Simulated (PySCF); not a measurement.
NMR parameters of [ZrF7]3-

[ZrF7]3-, [F7Zr]3-, point group C1.

Cartesian coordinates in Å; atom numbers follow the order of the lines, from 1:
```xyz
8

Zr   -0.0177    0.0226    0.0050
F     0.2319   -0.2604    2.0552
F     0.1366   -0.1742   -2.0664
F     2.0507    0.3074    0.1418
F     0.2589    2.0113   -0.6028
F    -1.5945    1.1283    0.8539
F    -1.7503   -1.0853   -0.3794
F     0.6845   -1.9497   -0.0074
```

Total charge -3.

GIAO calculations in PySCF on the PBE0-D3(BJ)/def2-SVP structure: isolated species, scalar relativity only through the core potential, equivalent atoms averaged; basis pcSseg-1 (def2-TZVP on Zr).

Q: Give the isotropic shieldings (ppm) with B3LYP, PBE0.

A: 
```
               atoms            environment  B3LYP   PBE0
F2/F3/F4/F5/F6/F7/F8  fluorine bonded to Zr  144.3  158.0
  HOMO–LUMO gap (eV)                      –   5.91   6.45
```

Q: And the chemical shifts, against references computed in the same way?

A: 
```tsv
atoms	nucleus, reference	B3LYP	PBE0
F2/F3/F4/F5/F6/F7/F8	¹⁹F, CFCl3	27.6	19.2
```

Q: Which part of the shielding of F2/F3/F4/F5/F6/F7/F8 depends on the functional?

A: Diamagnetic: B3LYP 483, PBE0 482 ppm; paramagnetic: B3LYP -338, PBE0 -324 ppm. The diamagnetic part, set mainly by inner electrons, hardly moves; the paramagnetic part goes with low-lying magnetically allowed excitations and carries the spread.

The ion is multiply charged and has no counter-ions or solvent here.

Zr is described by an effective core potential, so it has no shielding of its own here; spin–orbit effects on the atoms bonded to it, which can be large, are absent, and the values of these neighbours are rough. The averaged F atoms aren't alike in the static structure (σ from 132 to 154 ppm); the average presumes fast exchange among these sites. Unscaled 19F shifts against computed CFCl3 carry errors that often reach 10 to 50 ppm.

Wall-clock times with 8 atoms in the input: B3LYP/pcSseg-1 Zr:def2-TZVP NMR shielding, 26 s; PBE0/pcSseg-1 Zr:def2-TZVP NMR shielding, 32 s. They ran on one thread (processor not recorded). The times give a sense of scale, and aren't a controlled comparison.
